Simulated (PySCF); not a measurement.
Calculation: B3LYP-D3(BJ)/def2-TZVP // B3LYP-D3(BJ)/def2-SVP (PySCF). Isolated molecules, 0 K electronic values unless said otherwise. One relaxed conformer stands for a flexible species; it need not be the lowest. B3LYP has the VWN-RPA correlation part, as in Gaussian. Delta-SCF ions had no search for a lower state. Excitations are Tamm–Dancoff values on a coarser integration grid. The basis has no diffuse functions, so Rydberg states are missing or too high.

Reference species (SMILES): `[In]([SiH3])([SiH3])[SiH3]` (neutral, multiplicity 1).

```yaml
T1 excitation (TDA): 2.74 eV
vertical ionisation energy (Delta-SCF): 8.61 eV
brightest of the four lowest singlets (TDA): 5.51 eV
HOMO–LUMO gap: 4.08 eV
```

After one change: the T1 excitation (TDA) goes up by 0.14 eV; the vertical ionisation energy (Delta-SCF) drops by 1.65 eV; the brightest of the four lowest singlets (TDA) drops by 1.86 eV; the HOMO–LUMO gap is nearly the same.

Question: Name the change that produced these shifts. The new species is one of these.
A) `C[N](C)[In]([SiH3])[N](C)C` (C–N–In–Si torsion 13°, Si–In–N–C torsion -166°)
B) `C[N](C)[In]([SiH3])[SiH3]` (C–N–In–Si torsion 1°)
C) `C[N](C)[In]([N](C)C)[N](C)C`

Answer: A, `C[N](C)[In]([SiH3])[N](C)C` (C–N–In–Si torsion 13°, Si–In–N–C torsion -166°)
